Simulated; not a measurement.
Results of a calculation; reference values are marked as such.
Species: At1.5+. Configuration: [Xe] 4f14 5d10 6p(up 2, down 2) 6s(up 1, down 0.5) (fractional occupations, a model configuration).

Code: a radial shooting solver on a logarithmic mesh with Libxc functionals. Model: scalar-relativistic Kohn-Sham, PBE, spin-polarised, spherical densities, finite nucleus; Fermi nuclear charge, rms radius 5.5391 fm.

Energy parts (eV):
part                       energy
total                  -622024.96
kinetic                 710114.86
electron-nucleus      -1556953.39
Hartree                 235985.27
exchange-correlation    -11171.71

Orbitals (lengths in bohr, moments of r in powers of bohr; <r^-3> diverges for s and p1/2):
| orbital | occ. | eigenvalue (eV) | <r^4> | <1/r> | <r^-3> |
|---|---|---|---|---|---|
| 1s up | 1 | -95872.15 | 2.954e-07 | 107.2 | - |
| 1s down | 1 | -95872.13 | 2.954e-07 | 107.2 | - |
| 2s up | 1 | -17394.66 | 0.00004198 | 25.21 | - |
| 2s down | 1 | -17394.65 | 0.00004198 | 25.21 | - |
| 2p up | 3 | -14802.89 | 0.00003569 | 21.86 | 34170 |
| 2p down | 3 | -14802.88 | 0.00003569 | 21.86 | 34170 |
| 3s up | 1 | -4255.549 | 0.001496 | 9.337 | - |
| 3s down | 1 | -4255.537 | 0.001496 | 9.337 | - |
| 3p up | 3 | -3519.822 | 0.001698 | 8.373 | 8038 |
| 3p down | 3 | -3519.809 | 0.001698 | 8.373 | 8038 |
| 3d up | 5 | -2802.022 | 0.001304 | 7.833 | 952.5 |
| 3d down | 5 | -2802.011 | 0.001304 | 7.833 | 952.5 |
| 4s up | 1 | -1013.650 | 0.03184 | 4.040 | - |
| 4s down | 1 | -1013.630 | 0.03184 | 4.040 | - |
| 4p up | 3 | -772.5816 | 0.04308 | 3.612 | 2018 |
| 4p down | 3 | -772.5596 | 0.04308 | 3.612 | 2018 |
| 4d up | 5 | -503.6411 | 0.05654 | 3.255 | 213.6 |
| 4d down | 5 | -503.6157 | 0.05653 | 3.255 | 213.6 |
| 4f up | 7 | -209.4327 | 0.08084 | 2.883 | 45.00 |
| 4f down | 7 | -209.4054 | 0.08082 | 2.883 | 45.00 |
| 5s up | 1 | -201.2026 | 0.6892 | 1.741 | - |
| 5s down | 1 | -201.1559 | 0.6886 | 1.741 | - |
| 5p up | 3 | -131.6847 | 1.185 | 1.499 | 409.2 |
| 5p down | 3 | -131.6229 | 1.181 | 1.499 | 409.4 |
| 5d up | 5 | -54.3878 | 3.302 | 1.173 | 31.04 |
| 5d down | 5 | -54.2364 | 3.276 | 1.175 | 31.16 |
| 6s up | 1 | -33.1391 | 23.77 | 0.6808 | - |
| 6s down | 0.5 | -32.7398 | 24.03 | 0.6801 | - |
| 6p up | 2 | -19.2213 | 62.86 | 0.5307 | 49.53 |
| 6p down | 2 | -18.9019 | 64.62 | 0.5274 | 48.72 |

The highest occupied level is 6p down at -18.902 eV. The density falls to 0.001 e/bohr^3 at r = 4.21 bohr. Summed over all electrons, <r^2> = 59.74 bohr^2, which gives a Langevin (diamagnetic) susceptibility term of -47.3 x 10^-6 cm^3/mol.

Cost: the calculation behind this took 0.39 s on one thread (processor not recorded).
